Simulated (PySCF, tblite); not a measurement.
Isomers of C5H10ClNSi, one GFN2-xTB conformer each. Single-point energies are computed at PBE0/pcSseg-1 (PySCF, gas phase, no added dispersion term), electronic only.

| SMILES | GFN2-xTB relative energy (kJ/mol) |
| --- | --- |
| C=CC[Si@H](Cl)/N=C\C | 0.0 |
| [H]/N=C(/CC)C(=C)[SiH2]Cl | 44.0 |
| CC[Si@@H](C#N)CCCl | 187.3 |
| CCC[Si@@H](Cl)CC#N | 12.7 |

Conformers: `[CH2:1]=[CH:2][CH2:3][Si@H:4]([Cl:5])/[N:6]=[CH:7]\[CH3:8]` with C1–C2–C3–Si4 109°, C2–C3–Si4–Cl5 -178°, C3–Si4–N6–C7 -113°; `[H]/[N:6]=[C:5](\[C:2](=[CH2:1])[SiH2:3][Cl:4])[CH2:7][CH3:8]` with C1–C2–Si3–Cl4 -4°, C1–C2–C5–N6 -118°, C2–C5–C7–C8 63°; `[CH3:1][CH2:2][Si@@H:3]([C:4]#[N:5])[CH2:6][CH2:7][Cl:8]` with C1–C2–Si3–C4 -49°, C2–Si3–C6–C7 -169°, Si3–C6–C7–Cl8 -58°; `[CH3:1][CH2:2][CH2:3][Si@@H:4]([Cl:5])[CH2:6][C:7]#[N:8]` with C1–C2–C3–Si4 180°, C2–C3–Si4–Cl5 64°, C3–Si4–C6–C7 61°.

What does PBE0/pcSseg-1 give for the same structures?

```json
{"SMILES": "CCC[Si@@H](Cl)CC#N", "PBE0/pcSseg-1 E (Eh)": "-1000.41404", "PBE0/pcSseg-1 (kJ/mol)": "0.0", "GFN2-xTB (kJ/mol)": "12.7", "point group": "C1"}
{"SMILES": "C=CC[Si@H](Cl)/N=C\\C", "PBE0/pcSseg-1 E (Eh)": "-1000.39167", "PBE0/pcSseg-1 (kJ/mol)": "58.8", "GFN2-xTB (kJ/mol)": "0.0", "point group": "C1"}
{"SMILES": "[H]/N=C(/CC)C(=C)[SiH2]Cl", "PBE0/pcSseg-1 E (Eh)": "-1000.36926", "PBE0/pcSseg-1 (kJ/mol)": "117.6", "GFN2-xTB (kJ/mol)": "44.0", "point group": "C1"}
{"SMILES": "CC[Si@@H](C#N)CCCl", "PBE0/pcSseg-1 E (Eh)": "-1000.36792", "PBE0/pcSseg-1 (kJ/mol)": "121.1", "GFN2-xTB (kJ/mol)": "187.3", "point group": "C1"}
```

GFN2-xTB puts C=CC[Si@H](Cl)/N=C\C lowest instead; measured from each level's own lowest isomer, the values differ by up to 73.6 kJ/mol ([H]/N=C(/CC)C(=C)[SiH2]Cl: 44.0 against 117.6). Neighbours about 10 kJ/mol apart or less ([H]/N=C(/CC)C(=C)[SiH2]Cl and CC[Si@@H](C#N)CCCl) can change places with a better method, another conformer or zero-point energy.

Which frontier levels, dipoles and rotational constants go with these structures?

```tsv
SMILES	HOMO (eV, PBE0/pcSseg-1)	LUMO (eV)	dipole (D)	A, B, C (MHz)
CCC[Si@@H](Cl)CC#N	-8.63	0.22	2.67	1376, 934.4, 584.4
C=CC[Si@H](Cl)/N=C\C	-7.09	-0.88	3.31	1307, 1107, 658.2
[H]/N=C(/CC)C(=C)[SiH2]Cl	-7.42	-1.09	1.17	2538, 737.8, 717.1
CC[Si@@H](C#N)CCCl	-8.59	-0.28	4.34	2099, 788.3, 673.1
```

What happens when harmonic zero-point energies from GFN2-xTB frequencies are added?

```
                   SMILES  ZPE (kJ/mol)  electronic (kJ/mol)  with ZPE (kJ/mol)
       CCC[Si@@H](Cl)CC#N         364.2                  0.0                0.0
     C=CC[Si@H](Cl)/N=C\C         359.3                 58.8               53.9
[H]/N=C(/CC)C(=C)[SiH2]Cl         357.6                117.6              111.0
       CC[Si@@H](C#N)CCCl         362.0                121.1              119.0
```

The zero-point energies span 6.6 kJ/mol. The order is unchanged.

Wall-clock times with 18 atoms in the input: PBE0/pcSseg-1 NMR shielding in PySCF (4 runs), 23 to 78 s each. They ran on one thread of AMD EPYC 9R45 or Arm Neoverse N1. Each time covers all that its run computed. The hosts were shared with other jobs, which can slow a run.
